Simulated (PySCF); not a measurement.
## `C#Cc1cccc2c1C=C2`, C₁₀H₆

Molfile (atoms numbered from 1):
```
C10H6
     RDKit          3D

 16 17  0  0  0  0  0  0  0  0999 V2000
    2.7991   -1.5111    1.1444 C   0  0  0  0  0  0  0  0  0  0  0  0
    1.9195   -0.8331    0.6550 C   0  0  0  0  0  0  0  0  0  0  0  0
    0.8955   -0.0250    0.0782 C   0  0  0  0  0  0  0  0  0  0  0  0
    1.1603    1.3268   -0.3591 C   0  0  0  0  0  0  0  0  0  0  0  0
    0.1827    2.1144   -0.9161 C   0  0  0  0  0  0  0  0  0  0  0  0
   -1.1615    1.6473   -1.0993 C   0  0  0  0  0  0  0  0  0  0  0  0
   -1.3998    0.3740   -0.6841 C   0  0  0  0  0  0  0  0  0  0  0  0
   -0.3949   -0.4473   -0.1072 C   0  0  0  0  0  0  0  0  0  0  0  0
   -1.4144   -1.5538    0.0363 C   0  0  0  0  0  0  0  0  0  0  0  0
   -2.3775   -0.7758   -0.5132 C   0  0  0  0  0  0  0  0  0  0  0  0
    3.5746   -2.1145    1.5781 H   0  0  0  0  0  0  0  0  0  0  0  0
    2.1723    1.7165   -0.2355 H   0  0  0  0  0  0  0  0  0  0  0  0
    0.4366    3.1297   -1.2299 H   0  0  0  0  0  0  0  0  0  0  0  0
   -1.9219    2.2921   -1.5447 H   0  0  0  0  0  0  0  0  0  0  0  0
   -1.3847   -2.5713    0.4262 H   0  0  0  0  0  0  0  0  0  0  0  0
   -3.4340   -0.9227   -0.7403 H   0  0  0  0  0  0  0  0  0  0  0  0
  1  2  3  0
  2  3  1  0
  3  4  1  0
  4  5  2  0
  5  6  1  0
  6  7  2  0
  7  8  1  0
  8  9  1  0
  9 10  2  0
  8  3  2  0
 10  7  1  0
  1 11  1  0
  4 12  1  0
  5 13  1  0
  6 14  1  0
  9 15  1  0
 10 16  1  0
M  END
```

Theory: PySCF, quadratic response CAM-B3LYP/aug-cc-pVDZ first hyperpolarisability, Taylor convention, gas phase. Geometry: PBE0-D3(BJ)/def2-SVP.

Problem. Give the tensor of the static β(0;0,0) in the axes of these coordinates.

Solution. In au, Taylor convention; rows are the first index (the induced dipole):
```tsv
	xx	yy	zz	xy	xz	yz
x	+12.9	-21.1	-1.8	+23.4	-8.4	+14.6
y	+23.4	+32.9	+15.0	-21.1	+14.6	-13.1
z	-8.4	-13.1	-8.0	+14.6	-1.8	+15.0
```
Norm of βᵢ = ⅓ Σⱼ (βᵢⱼⱼ + βⱼᵢⱼ + βⱼⱼᵢ): 77.8 au, hyper-Rayleigh value 33.6 au.

Cost: the PySCF run behind this (16 atoms in its input) needed 88 s (wall time) on one thread of Arm Neoverse V1, with a peak memory of 1.2 GiB. The host was shared with other jobs.
